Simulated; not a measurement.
Consider the redistribution: `S[SiH2][CH2][GaH2]` + `C[O][GaH][CH3]` → `[CH3][GaH][SiH2]S` + `CO[CH2][GaH2]`.

Gas-phase electronic energies from the program, PBE0-D4/def2-TZVP geometries. CBS: MP2 limit from def2 TZ/QZ plus the TZ coupled-cluster correction, frozen cores. Functionals use def2-TZVPP. B3LYP here is the variant with VWN-RPA as its local correlation; programs differ in this. For Ga outer-core shells are correlated without core-valence functions, which leaves a few kJ/mol of doubt a bond. Scalar relativity is left out up to krypton. Each species was taken in one conformer, which may not be the lowest. Close contacts that the SMILES don't draw, and that count in the energies: S···Ga 2.84 Å in `[CH3][GaH][SiH2]S`.

Task: Is it downhill or uphill in electronic energy at CCSD(T)/CBS, and by how much? (An estimate is asked.)

Result: The calculation gave: Uphill: ΔE = +41.8 kcal/mol.

Task: What do these levels give: PBE0-D4, B3LYP-D4, ωB97M-V, B3LYP, MP2/def2-TZVPP, MP2/CBS(def2)? (Best estimate.)

Result: the program gave: PBE0-D4 37.4, B3LYP-D4 39.4, ωB97M-V 40.4, B3LYP 39.6, MP2/def2-TZVPP 44.2, MP2/CBS(def2) 44.6 kcal/mol.

Largest T1 diagnostic among the species: 0.014.

From PBE to PBE0 (25 % exact exchange), in def2-TZVPP and without D4, ΔE moves by +1.8 kcal/mol.

Wall times of runs on species here (11 atoms): PBE0-D4/def2-TZVPP single point (4 runs), 1.6 to 3.3 s each; CCSD(T)/def2-TZVPP single point (4 runs), 53 s to 6.3 min each. They ran on 4 threads of various AMD EPYC and Arm Neoverse processors (where recorded). Some hosts were shared, so the times are rough. The program was a development build.
